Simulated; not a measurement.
Reactions of `C=C(F)[SiH2][O][AlH2]`.

Program: an electronic-structure code. Geometries: PBE0-D4/def2-TZVP. ΔE: electronic, gas phase. CBS: MP2 limit from def2 TZ/QZ plus the TZ coupled-cluster correction, frozen cores. This one scheme is used for every species. For Br outer-core shells are correlated without core-valence functions, which leaves a few kJ/mol of doubt a bond. Scalar relativity is left out up to krypton. Each species was taken in one conformer, which may not be the lowest. Close contacts that the SMILES don't draw, and that count in the energies: Al···F 2.08 Å in `C=C(F)[SiH2][O][AlH2]`.

**Question.** Order these by ΔE at CCSD(T)/CBS, lowest first. (Best estimate.)
A. `C=C(F)[SiH2][O][AlH2]` → `C[SiH]1C[O][Al]1[F]`
B. `C=C(F)[SiH2][O][AlH2]` → `C=C([SiH3])[O][AlH][F]`
C. `C=C(F)[SiH2][O][AlH2]` + H₂ → `C=C(F)[SiH3]` + `[OH][AlH2]`
D. `C=C(F)[SiH2][O][AlH2]` + `N=C(N)O` → `N=C(O)[NH][AlH2]` + `C=C(F)[SiH2]O`
E. `C=C(F)[SiH2][O][AlH2]` + H₂O → `C=C(F)[SiH2]O` + `[OH][AlH2]`
F. `C=C(F)[SiH2][O][AlH2]` + HBr → `[AlH2][O][SiH2]Br` + `C=CF`
G. `C=C(F)[SiH2][O][AlH2]` + NH₃ → `C=C(F)[SiH2]N` + `[OH][AlH2]`
H. `C=C(F)[SiH2][O][AlH2]` + `CCCC` → `CC[CH](C)[AlH2]` + `C=C(F)[SiH2]O`

**Answer.** A (-112.2 kJ/mol), F (-86.9 kJ/mol), B (-60.2 kJ/mol), E (+47.9 kJ/mol), D (+75.4 kJ/mol), G (+85.1 kJ/mol), C (+116.9 kJ/mol), H (+212.2 kJ/mol).

Largest T1 diagnostic: 0.014, for `C[SiH]1C[O][Al]1[F]`.

Wall-clock times of runs on species here (2 to 16 atoms): PBE0-D4/def2-TZVP relaxation (17 runs), 0.15 to 55 s each on 2 to 4 threads; PBE0-D4/def2-TZVP vibrational analysis (9 runs), 0.15 s to 3.1 min each on 2 threads. They ran on various AMD EPYC, Arm Neoverse and Intel Xeon processors (where recorded). Some hosts were shared, so the times are rough. The program was a development build.
